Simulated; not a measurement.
Reactions of `[SiH3][O][In]([SH])[Br]`.

Gas-phase electronic energies from the program, PBE0-D4/def2-TZVP geometries. CBS: MP2 limit from def2 TZ/QZ plus the TZ coupled-cluster correction, frozen cores. Elements past krypton have def2 core potentials. For Br, In, Mg outer-core shells are correlated without core-valence functions, which leaves a few kJ/mol of doubt a bond. Scalar relativity is left out up to krypton. Each species was taken in one conformer, which may not be the lowest.

(1) Order these by ΔE at CCSD(T)/CBS, lowest first. (Estimate.)
A. `[SiH3][O][In]([SH])[Br]` + `[CH3][In]([OH])[F]` → `[F][In]([SH])[O][SiH3]` + `[CH3][In]([OH])[Br]`
B. `[SiH3][O][In]([SH])[Br]` + `CB(C)Cl` → `[CH3][In]([SH])[Br]` + `CB(Cl)O[SiH3]`
C. `[SiH3][O][In]([SH])[Br]` + `O[Si](F)(Cl)O[SiH3]` → `[SiH3][O][In]([SH])[O][SiH3]` + `O[Si](F)(Cl)Br`
D. `[SiH3][O][In]([SH])[Br]` + `[NH2][Mg][NH2]` → `[NH2][In]([SH])[O][SiH3]` + `[NH2][Mg][Br]`
E. `[SiH3][O][In]([SH])[Br]` + `[MgH][Cl]` → `[SiH3][O][InH][Br]` + `[SH][Mg][Cl]`

Largest T1 diagnostic: 0.016, for `[CH3][In]([OH])[F]`.

## Answers

(1) B (-82.2 kJ/mol), E (-46.8 kJ/mol), D (-32.5 kJ/mol), A (-1.2 kJ/mol), C (+132.0 kJ/mol).

Wall-clock times of runs on species here: PBE0-D4/def2-TZVP vibrational analysis (12 runs), 3.8 s to 5 min each. They ran on 2 to 4 threads of various AMD EPYC and Arm Neoverse processors (where recorded), plus one NVIDIA H100 GPU for one of the runs. Some shared hosts and GPUs; development build.
